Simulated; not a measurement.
Cost and result for the atomization energy of `C[B-]1(F)OC(C(F)(F)F)=CC(C(F)(F)F)=[O+]1` (20 atoms, 20 bonds).

```json
{"atom": "C1", "x (Å)": "-0.157", "y (Å)": "2.719", "z (Å)": "0.923"}
{"atom": "B2", "x (Å)": "-0.296", "y (Å)": "1.157", "z (Å)": "1.016"}
{"atom": "F3", "x (Å)": "-0.761", "y (Å)": "0.612", "z (Å)": "2.179"}
{"atom": "O4", "x (Å)": "1.069", "y (Å)": "0.465", "z (Å)": "0.750"}
{"atom": "C5", "x (Å)": "1.132", "y (Å)": "-0.669", "z (Å)": "0.201"}
{"atom": "C6", "x (Å)": "2.521", "y (Å)": "-1.308", "z (Å)": "0.252"}
{"atom": "F7", "x (Å)": "2.916", "y (Å)": "-1.439", "z (Å)": "1.511"}
{"atom": "F8", "x (Å)": "2.518", "y (Å)": "-2.511", "z (Å)": "-0.317"}
{"atom": "F9", "x (Å)": "3.394", "y (Å)": "-0.541", "z (Å)": "-0.392"}
{"atom": "C10", "x (Å)": "0.081", "y (Å)": "-1.289", "z (Å)": "-0.454"}
{"atom": "C11", "x (Å)": "-1.062", "y (Å)": "-0.522", "z (Å)": "-0.607"}
{"atom": "C12", "x (Å)": "-2.218", "y (Å)": "-0.991", "z (Å)": "-1.493"}
{"atom": "F13", "x (Å)": "-2.370", "y (Å)": "-0.154", "z (Å)": "-2.514"}
{"atom": "F14", "x (Å)": "-3.345", "y (Å)": "-1.019", "z (Å)": "-0.794"}
{"atom": "F15", "x (Å)": "-1.990", "y (Å)": "-2.209", "z (Å)": "-1.977"}
{"atom": "O16", "x (Å)": "-1.236", "y (Å)": "0.619", "z (Å)": "-0.098"}
{"atom": "H17", "x (Å)": "-1.126", "y (Å)": "3.198", "z (Å)": "1.085"}
{"atom": "H18", "x (Å)": "0.222", "y (Å)": "3.051", "z (Å)": "-0.047"}
{"atom": "H19", "x (Å)": "0.525", "y (Å)": "3.088", "z (Å)": "1.693"}
{"atom": "H20", "x (Å)": "0.186", "y (Å)": "-2.256", "z (Å)": "-0.915"}
```

The species carries charge 0 and has multiplicity 1. Geometry: relaxed with PBE0-D4/def2-TZVP. Program: an electronic-structure code. All runs use 11 threads of an AMD EPYC 7R13 on a shared host and a whole NVIDIA H100 80 GB. Times are those of one run each, without the atoms' runs, and a repeat can differ threefold. Electronic energies, without spin–orbit coupling; frozen cores. CCSD(T)/CBS adds CCSD(T) − MP2 in def2-TZVPP to the MP2 limit, and its time is that of the two runs behind it. T1 = 0.015. B3LYP takes the VWN-RPA correlation (the form of Gaussian; ORCA's B3LYP/G). HSE06 is the plane-wave form, built on full-range PBE exchange.

CCSD(T)/CBS is a level of theory with its own doubt, some kJ/mol a heavy atom from the limit and from the frozen cores, so smaller differences don't rank the functionals.

```
                             level  functions  wall time
              revPBE-D4/def2-TZVPP        552      3.7 s
                BLYP-D4/def2-TZVPP        552      4.6 s
             r2SCANh-D4/def2-TZVPP        552      4.8 s
   PBE-D4/def2-TZVPP (with forces)        552        5 s
           CAM-B3LYP-D4/def2-TZVPP        552      5.5 s
               HSE06-D4/def2-TZVPP        552        6 s
                PBE0-D4/def2-TZVPP        552        7 s
r2SCAN-D4/def2-TZVPP (with forces)        552        7 s
 B3LYP-D4/def2-TZVPP (with forces)        552      7.5 s
                  CCSD(T)/def2-SVP        244      9.5 s
                    MP2/def2-QZVPP       1032       17 s
                CCSD(T)/def2-TZVPP        552      110 s
                 CCSD(T)/CBS(def2)          –    2.1 min
```

Question: What atomization energy does each give, and how far from CCSD(T)/CBS? (Estimate.)

Answer: Computed: 
| level | atomization (kJ/mol) | difference from CCSD(T)/CBS | per bond |
| --- | --- | --- | --- |
| revPBE-D4/def2-TZVPP | 9235.5 | 126.7 | 6.3 |
| BLYP-D4/def2-TZVPP | 9202.5 | 93.7 | 4.7 |
| r2SCANh-D4/def2-TZVPP | 9140.5 | 31.7 | 1.6 |
| PBE-D4/def2-TZVPP (with forces) | 9592.9 | 484.1 | 24.2 |
| CAM-B3LYP-D4/def2-TZVPP | 9207.8 | 99.0 | 5.0 |
| HSE06-D4/def2-TZVPP | 9259.0 | 150.2 | 7.5 |
| PBE0-D4/def2-TZVPP | 9248.6 | 139.8 | 7.0 |
| r2SCAN-D4/def2-TZVPP (with forces) | 9257.0 | 148.2 | 7.4 |
| B3LYP-D4/def2-TZVPP (with forces) | 9099.4 | -9.4 | -0.5 |
| CCSD(T)/def2-SVP | 8754.2 | -354.6 | -17.7 |
| MP2/def2-QZVPP | 9427.6 | 318.8 | 15.9 |
| CCSD(T)/def2-TZVPP | 8870.2 | -238.6 | -11.9 |
| CCSD(T)/CBS(def2) | 9108.8 | 0.0 | 0.0 |

From r2SCAN to r2SCAN0 (25 % exact exchange), in def2-TZVPP and without D4, the atomization energy moves by −286.0 kJ/mol: exact exchange takes away binding that semilocal exchange gives to molecules. In def2-TZVPP, CCSD(T) changes the Hartree–Fock value by +2521.6 kJ/mol (the triples alone add +212.6 kJ/mol) and MP2 changes it by +2938.6 kJ/mol; breaking electron pairs costs correlation energy, which Hartree–Fock lacks. The D4 term adds +90.0 kJ/mol with B3LYP and +48.8 kJ/mol with PBE0; it sums over pairs of atoms, weighted by their polarisabilities, and B3LYP, whose exchange is more repulsive, gets the larger term.
